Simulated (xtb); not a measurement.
C3H12AsGa, charge -1, doublet, from a rough starting geometry (GFN-xTB shapes and energies of metal compounds can be far from the true ones) (a state made from the parent by changing its charge; the spin is typed, not shown lowest); GFN2-xTB (xtb).

Input for xtb:
```
$ xtb mol.xyz --gfn 2 --chrg -1 --uhf 1 --opt vtight --json

# file mol.xyz
17

Ga    -0.52775302     0.38140076     0.51988019
C      0.14691796     2.20769993    -0.12102302
H      0.93428454     2.11621528    -0.74540449
H      0.39630573     2.79166313     0.76279973
H     -0.63875547     2.77052336    -0.58412919
C      0.23190276    -0.49790742     2.19831359
H      0.64266064     0.25517268     2.95638397
H      1.05026724    -1.16794512     1.99118787
H     -0.50975173    -1.13705147     2.71338128
C     -2.18363077    -0.44869819    -0.39702286
H     -2.91476975     0.29138024    -0.74830862
H     -2.59726044    -1.15556465     0.17760817
H     -1.81593211    -0.98182900    -1.39733345
As     1.52901240    -1.09934333    -1.42826431
H      2.20757444    -0.53355589    -2.57907450
H      1.19135917    -2.29639250    -2.18993270
H      2.76009722    -1.74233538    -0.99918637
```

**Question.** Write the output that xtb gives for this input, abridged.

**Answer.** 
```
   ID    Z sym.   atoms
    1   31 Ga     1
    2    6 C      2, 6, 10
    3    1 H      3-5, 7-9, 11-13, 15-17
    4   33 As     14

           -------------------------------------------------
          |                Calculation Setup                |
           -------------------------------------------------

molecular fragmentation (1/2 indicates fragments):
11111111111112222
# atoms in fragment 1/2:    13     4
 fragment masses (1/2) :      114.83       77.95
CMA distance (Bohr)    :   6.170
constraining FC (au)   :  0.0500

           -------------------------------------------------
          |                 G F N 2 - x T B                 |
           -------------------------------------------------

          ...................................................
          :                      SETUP                      :
          :.................................................:
          :  # basis functions                  44          :
          :  # atomic orbitals                  42          :
          :  # shells                           24          :
          :  # electrons                        33          :
          :  max. iterations                   250          :
          :  Hamiltonian                  GFN2-xTB          :
          :  restarted?                      false          :
          :  GBSA solvation                  false          :
          :  PC potential                    false          :
          :  electronic temp.          300.0000000     K    :
          :  accuracy                    1.0000000          :
          :  -> integral cutoff          0.2500000E+02      :
          :  -> integral neglect         0.1000000E-07      :
          :  -> SCF convergence          0.1000000E-05 Eh   :
          :  -> wf. convergence          0.1000000E-03 e    :
          :  Broyden damping             0.4000000          :
          :  net charge                         -1          :
          :  unpaired electrons                  1          :
          ...................................................

 iter      E             dE          RMSdq      gap      omega  full diag
   1    -16.2146205 -0.162146E+02  0.810E+00    0.10       0.0  T
   2    -16.2529636 -0.383430E-01  0.701E+00    1.33       1.0  T
   3    -16.3017655 -0.488020E-01  0.409E+00    0.40       1.0  T
   4    -16.2853120  0.164535E-01  0.453E+00    0.04       1.0  T
   5    -16.2933849 -0.807294E-02  0.368E+00    0.67       1.0  T
[...]
         :: total energy             -16.118848243097 Eh    ::
 * total energy  :   -16.1188482 Eh     change       -0.4967013E-09 Eh
 * total energy  :   -16.1576156 Eh     change       -0.3876734E-01 Eh
 * total energy  :   -16.1772772 Eh     change       -0.1966166E-01 Eh
 * total energy  :   -16.1834750 Eh     change       -0.6197718E-02 Eh
 * total energy  :   -16.1874954 Eh     change       -0.4020383E-02 Eh
 * total energy  :   -16.1897665 Eh     change       -0.2271159E-02 Eh
 * total energy  :   -16.1921814 Eh     change       -0.2414870E-02 Eh
 * total energy  :   -16.1955240 Eh     change       -0.3342645E-02 Eh
 * total energy  :   -16.1984904 Eh     change       -0.2966333E-02 Eh
[...]
        17        1.0000           -0.2766494              -7.5280 (HOMO)
        18                         -0.1514832              -4.1221 (LUMO)
        19                         -0.1468752              -3.9967
        20                         -0.0476032              -1.2953
        21                         -0.0374312              -1.0186
        22                         -0.0245373              -0.6677
       ...                                ...                  ...
        42                          1.4970800              40.7376
      -------------------------------------------------------------
                  HL-Gap            0.1251661 Eh            3.4059 eV
             Fermi-level           -0.2660991 Eh           -7.2409 eV

         :::::::::::::::::::::::::::::::::::::::::::::::::::::
         ::                     SUMMARY                     ::
         :::::::::::::::::::::::::::::::::::::::::::::::::::::
         :: total energy             -21.612881921758 Eh    ::
         :: gradient norm              1.351354649040 Eh/a0 ::
         :: HOMO-LUMO gap              3.405943401433 eV    ::
         ::.................................................::
ERROR STOP

Error termination. Backtrace:
         :: SCC energy               -21.818631938574 Eh    ::
         :: -> isotropic ES           -8.170926926731 Eh    ::
         :: -> anisotropic ES         -0.068300169152 Eh    ::
         :: -> anisotropic XC         -0.009456600124 Eh    ::
         :: -> dispersion             -0.008411717369 Eh    ::
         :: repulsion energy           0.205750016815 Eh    ::
         :: add. restraining           0.000000000000 Eh    ::
         :: total charge              -1.000000000000 e     ::
         :::::::::::::::::::::::::::::::::::::::::::::::::::::

last geometry written to: xtblast.xyz

########################################################################
[ERROR] Program stopped due to fatal error
-7- Geometry optimization failed
-6- xtb_geoopt: Trying to recover from failed geometry optimization
-5- xtb_geoopt: Geometry optimization did not converge
-4- optimizer_ancopt: Could not relax/optimize structure
-3- optimizer_relax: SCF not converged, aborting...
-2- xtb_calculator_singlepoint: Electronic structure method terminated
-1- scf: Self consistent charge iterator did not converge
########################################################################

abnormal termination of xtb
```

The run did not converge; its last values are not results.
